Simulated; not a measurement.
**Which is lower?**

The two ends of one reaction step of CH8NOSi, doublet (PBE0-D4/def2-TZVP).

A:

```xyz
12
angstrom
H -1.2024 -0.0937 0.7688
N -0.6305 -0.2691 1.5848
Si 1.0748 -0.2394 1.4259
O -1.6860 0.1768 -1.3221
C -0.5837 0.4782 -2.0536
H -1.0602 -0.9454 2.1948
H 1.4720 1.0632 0.8243
H 1.6789 -0.3845 2.7758
H 1.6748 -1.2997 0.5552
H 0.0905 1.1812 -1.5427
H -0.0156 -0.4705 -2.1339
H -0.8127 0.8027 -3.0774
```

B:

```json
{"atom": "H1", "x (Å)": "-1.2025", "y (Å)": "0.1184", "z (Å)": "-0.1855"}
{"atom": "N2", "x (Å)": "-0.2256", "y (Å)": "-0.9659", "z (Å)": "1.1225"}
{"atom": "Si3", "x (Å)": "1.2891", "y (Å)": "-0.2894", "z (Å)": "1.7008"}
{"atom": "O4", "x (Å)": "-1.4991", "y (Å)": "0.8110", "z (Å)": "-0.7964"}
{"atom": "C5", "x (Å)": "-0.8481", "y (Å)": "0.6139", "z (Å)": "-2.0225"}
{"atom": "H6", "x (Å)": "-0.5719", "y (Å)": "-1.7460", "z (Å)": "1.6829"}
{"atom": "H7", "x (Å)": "1.8337", "y (Å)": "0.6065", "z (Å)": "0.6570"}
{"atom": "H8", "x (Å)": "0.9764", "y (Å)": "0.4827", "z (Å)": "2.9354"}
{"atom": "H9", "x (Å)": "2.2713", "y (Å)": "-1.3600", "z (Å)": "2.0257"}
{"atom": "H10", "x (Å)": "0.2467", "y (Å)": "0.6470", "z (Å)": "-1.9294"}
{"atom": "H11", "x (Å)": "-1.1210", "y (Å)": "-0.3388", "z (Å)": "-2.4967"}
{"atom": "H12", "x (Å)": "-1.1491", "y (Å)": "1.4204", "z (Å)": "-2.6940"}
```

Basis: def2-TZVPP; cores frozen in the correlated methods; orbitals are unrestricted. B3LYP uses VWN-RPA correlation.

(1) Which structure is lower at CCSD(T), and by how much? (An estimate is asked for; the value comes from the calculation.)

No T1 diagnostic of these runs exceeds 0.016. ⟨S²⟩ of the unrestricted Hartree–Fock references: 0.76 (a pure state has 0.75).

## Answers

(1) Computed: A, by 2.86 kcal/mol (electronic energy, against the other). By their contacts, A is a complex of SiNH₅ ([NH2][SiH3]) + CH₃O ([CH3][O]) and B is a complex of SiNH₄ ([NH][SiH3]) + CH₄O ([CH3][OH]).

All methods give the same order:

| method | E(B) − E(A) (kcal/mol) |
| --- | --- |
| SPW92 | 4.60 |
| PBE-D4 | 4.67 |
| BLYP-D4 | 4.50 |
| r2SCAN-D4 | 4.66 |
| B97M-V | 5.73 |
| PBE0-D4 | 4.85 |
| B3LYP-D4 | 4.60 |
| r2SCAN0-D4 | 5.05 |
| BHLYP-D4 | 5.44 |
| CAM-B3LYP-D4 | 4.70 |
| wB97X-V | 5.16 |
| wB97M-V | 4.79 |
| B2PLYP | 3.60 |
| PBE-QIDH | 3.90 |
| RPA on PBE | 3.18 |
| HF | 7.16 |
| MP2 | 0.86 |
| CCSD | 3.12 |
| CCSD(T) | 2.86 |

Labels in which every atom is bracketed show which atoms are joined, not bond orders.

For scale, one of the runs: CCSD(T)/def2-TZVPP, 247 basis functions, launched by `dft run in.yaml --threads 8 --pin off --events-out ev --progress --plain --max-ram 19148MiB`. Time: 83 s of wall clock on 8 CPU threads of an AMD EPYC 9R45; the host was shared. Peak host memory: 14 GiB.
